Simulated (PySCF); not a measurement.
Nonlinear optical response: 4-(trifluoromethyl)phenol (OC1=CC=C(C(F)(F)F)C=C1, C$_{7}$H$_{5}$F$_{3}$O)

Geometry:
```
atom   x (Å)   y (Å)   z (Å)
  O1  -3.122   0.440  -0.514
  C2  -1.810   0.248  -0.292
  C3  -0.971   1.368  -0.325
  C4   0.391   1.221  -0.103
  C5   0.935  -0.039   0.157
  C6   2.411  -0.216   0.351
  F7   3.019   0.935   0.655
  F8   3.004  -0.693  -0.752
  F9   2.677  -1.086   1.333
 C10   0.098  -1.155   0.196
 C11  -1.266  -1.015  -0.028
 H12  -3.585  -0.403  -0.464
 H13  -1.411   2.346  -0.527
 H14   1.042   2.096  -0.126
 H15   0.515  -2.141   0.409
 H16  -1.918  -1.892   0.006
```

Theory: quadratic response CAM-B3LYP/aug-cc-pVDZ first hyperpolarisability, Taylor convention, gas phase in PySCF 2.14.0. Geometry: PBE0-D3(BJ)/def2-SVP.

(1) What is the first hyperpolarisability, and how does it disperse?

(2) Which lowest excitations, dipole and polarisabilities go with it?

Answers

(1) In au, Taylor convention; the vector part is βᵢ = ⅓ Σⱼ (βᵢⱼⱼ + βⱼᵢⱼ + βⱼⱼᵢ); β∥ is 3/5 of the vector part along the dipole, the dipole points from − to +:
```tsv
process	λ (nm)	β vector norm	β∥	β HRS	depolarisation ratio
static β(0;0,0)	∞	105.1	54.0	68.0	2.28
second harmonic β(−2ω;ω,ω)	1907	114.3	59.0	72.0	2.35
Pockels β(−ω;ω,0)	1907	108.0	55.6	–	–
second harmonic β(−2ω;ω,ω)	1064	138.7	72.4	82.4	2.51
Pockels β(−ω;ω,0)	1064	115.0	59.4	–	–
```

(2) S1 5.16 eV (f = 0.018); S2 5.81 eV (f = 0.006); S3 5.82 eV (f = 0.085); dipole 3.30 D; isotropic α 88.0 au static, 88.3 au at 1907 nm, 89.0 au at 1064 nm, 89.3 au at 953.5 nm, 92.3 au at 532 nm.

Cost: the PySCF run behind this (16 atoms in its input) took 1.7 min on one thread of Arm Neoverse V1, with a peak memory of 1.3 GiB. The host was shared, so the time is rough.
